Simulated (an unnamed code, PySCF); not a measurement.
HCl4Si2, doublet, at a GFN2-xTB geometry, with bond 3-2 at 2.4 times its length. Base run: CASSCF(5,6)/STO-3G (PySCF).

Input for PySCF:
```python
from pyscf import gto, scf, mcscf
import numpy

mol = gto.Mole()
mol.atom = '''
    Cl    1.928971   -1.709400   -0.692889
    Si    1.074185   -0.103073    0.222336
    Cl    3.668095    3.784939   -1.208613
    Si   -1.174505    0.100737   -0.280832
    Cl   -2.069656   -1.546377    0.479912
    Cl   -1.829152    1.726304    0.730642
    H    -1.742981    0.245919   -1.625179
'''
mol.basis = 'sto-3g'
mol.charge = 0
mol.spin = 1
mol.verbose = 4
mol.build()

mf = scf.ROHF(mol)
mf.kernel()
mc = mcscf.CASSCF(mf, 6, 5)
mc.fix_spin_(ss=0.75)
mc.kernel()
occ = numpy.linalg.eigvalsh(mc.fcisolver.make_rdm1(mc.ci, mc.ncas, mc.nelecas))[::-1]
ss = mc.fcisolver.spin_square(mc.ci, mc.ncas, mc.nelecas)[0]
print('natural occupations', occ.round(4), ' <S^2>', round(ss, 4))
```

Programs used: unnamed code, PySCF; a row that names a program was run with it.

Each row names what was changed in the base input (with any setting that the change needs).

```
change                                                ΔE vs base (mEh)                           natural occupations  <S^2> of the state        outcome
----------------------------------------------------  ----------------  --------------------------------------------  ------------------  -------------
base                                                             0.000                 1.98 1.93 1.00 0.05 0.03 0.01                0.75      converged
fix_spin_ = off                                                  0.000                 1.98 1.93 1.00 0.05 0.03 0.01                0.75      converged
active space = 7 electrons, 9 orbitals                         -11.459  1.99 1.98 1.93 1.00 0.05 0.03 0.02 0.01 0.00                0.75      converged
orbitals = fixed (CASCI); correction = SC-NEVPT2                   [?]                 2.00 1.96 1.00 0.03 0.01 0.00                0.75      converged
solver = newton                                                  0.000                 1.98 1.93 1.00 0.05 0.03 0.01                0.75      converged
orbitals = fixed (CASCI)                                           [?]                 2.00 1.96 1.00 0.03 0.01 0.00                0.75      converged
conv_tol = 1e-5                                                  0.000                 1.98 1.93 1.00 0.05 0.03 0.01                0.75      converged
active space = 7 electrons, 8 orbitals                             [?]                                           [?]                0.75      converged
active space = 7 electrons, 5 orbitals                               -                                             -                   -  not converged
active space = 5 electrons, 5 orbitals                           4.130                      1.98 1.94 1.00 0.05 0.03                0.75      converged
code = unnamed; correction = SC-NEVPT2, all electrons           -54.775                                             -                   -      converged
```

Q: What belongs in the gaps?

A: 
- orbitals = fixed (CASCI); correction = SC-NEVPT2, ΔE vs base (mEh): -51.499
- orbitals = fixed (CASCI), ΔE vs base (mEh): 22.076
- active space = 7 electrons, 8 orbitals, ΔE vs base (mEh): -10.056
- active space = 7 electrons, 8 orbitals, natural occupations: 1.99 1.98 1.93 1.00 0.05 0.03 0.02 0.01

Active orbitals are taken around the Fermi level unless the row says otherwise; CASSCF can end in different local minima, and two programs can end on different orbitals. State-averaged rows give the lowest state.

Open shells are given as the SCF converged; they aren't shown to be the lowest states, and a large step between rows can be another state.
